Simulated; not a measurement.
Reactions of `FC[SiH2]O[SiH3]`.

Computed with an electronic-structure code on PBE0-D4/def2-TZVP structures; ΔE is electronic, products minus reactants. CBS: MP2 limit from def2 TZ/QZ plus the TZ coupled-cluster correction, frozen cores. This one scheme is used for every species. Functionals use def2-TZVPP. For Se outer-core shells are correlated without core-valence functions, which leaves a few kJ/mol of doubt a bond. Scalar relativity is left out up to krypton. Each species was taken in one conformer, which may not be the lowest. Close contacts that the SMILES don't draw, and that count in the energies: Al···F 2.01 Å in `FC[Se][AlH2]`.

```tsv
reaction	PBE-D4 (kJ/mol)	MP2/CBS(def2) (kJ/mol)	HF/CBS(def2) (kJ/mol)	ωB97X-V (kJ/mol)	CCSD(T)/CBS(def2) (kJ/mol)
`FC[SiH2]O[SiH3]` + `C=N` → `C=N[SiH2]O[SiH3]` + fluoromethane	-62	-74	-79	-65	-68
`FC[SiH2]O[SiH3]` + H–F → `FC[SiH2]F` + silanol	-22	-15	-25	-22	-17
`FC[SiH2]O[SiH3]` + H₂ → `C[SiH2]O[SiH3]` + H–F	-127	-149	-138	-127	-142
`FC[SiH2]O[SiH3]` + NH₃ → `N[SiH2]CF` + silanol	57	64	72	63	65
`FC[SiH2]O[SiH3]` + H₂O → `OC[SiH2]O[SiH3]` + H–F	-1	-9	7	0	-5
`FC[SiH2]O[SiH3]` + `[AlH2][SeH]` → `FC[Se][AlH2]` + disiloxane	34	23	36	29	26
`FC[SiH2]O[SiH3]` → `C[SiH2][SiH](O)F`	-161	-158	-120	-144	-152
`FC[SiH2]O[SiH3]` + CH₃OH → `CO[SiH2]O[SiH3]` + fluoromethane	-116	-134	-146	-127	-130
`FC[SiH2]O[SiH3]` + NH₃ → `N[SiH2]O[SiH3]` + fluoromethane	-72	-86	-96	-79	-82
`FC[SiH2]O[SiH3]` + CH₃OH → `CO[SiH2]CF` + silanol	14	17	24	17	18
```

Largest T1 diagnostic: 0.013, for `C=N[SiH2]O[SiH3]`.

Wall times of runs on species here (2 to 13 atoms): PBE-D4/def2-TZVPP single point (21 runs), 0.1 to 6 s each; wB97X-V/def2-TZVPP single point (21 runs), 0.15 to 15 s each; PBE0-D4/def2-TZVP relaxation (21 runs), 0.15 s to 3.2 min each; PBE0-D4/def2-TZVP vibrational analysis (17 runs), 0.15 s to 6.1 min each. They ran on 2 to 4 threads of various AMD EPYC and Arm Neoverse processors (where recorded). Some hosts were shared, so the times are rough. The program was a development build.
